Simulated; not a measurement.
Species: BiBr (charge 0, triplet). 
Geometry from a B3LYP-D3(BJ)/def2-TZVP optimisation:
```xyz
2

Bi     0.0000     0.0000    -0.7739
Br     0.0000     0.0000     1.8353
```
Charge 0, spin multiplicity 3.

Wanted: vertical electron affinity (to the doublet state of charge -1; a negative value means that the extra electron is unbound and the number depends on the basis; each state is the SCF solution reached for its spin), in eV. Cores are frozen in MP2, double hybrids, RPA and coupled cluster. Open shells: UHF or UKS. Spin-orbit coupling is left out. Frozen are the shells of the preceding noble gas and the d and f shells that filled before the atom's block. Past Kr the def2 sets carry scalar-relativistic core potentials. Rows without aug- sets lack part of the diffuse shells that anions need, so they hang on the basis. CBS marks a two-point X^-3 extrapolation of the correlation energy; Hartree-Fock from the larger set.

```
level                                 program  vertical electron affinity (eV)
------------------------------------  -------  -------------------------------
r2SCAN/def2-TZVPD                     unnamed                             1.18
B3LYP/def2-TZVPD                      unnamed                             1.37
PBE0/def2-TZVPD                       unnamed                             1.25
wB97M-V/def2-TZVPD                    unnamed                       (withheld)
wB97X-V/def2-TZVPD                    unnamed                       (withheld)
CCSD(T)/CBS(def2-TZVPPD,def2-QZVPPD)  unnamed                             1.33
```

**Question.** What belongs in the gaps?

**Answer.** 
- wB97M-V/def2-TZVPD, vertical electron affinity (eV): 1.34
- wB97X-V/def2-TZVPD, vertical electron affinity (eV): 1.39
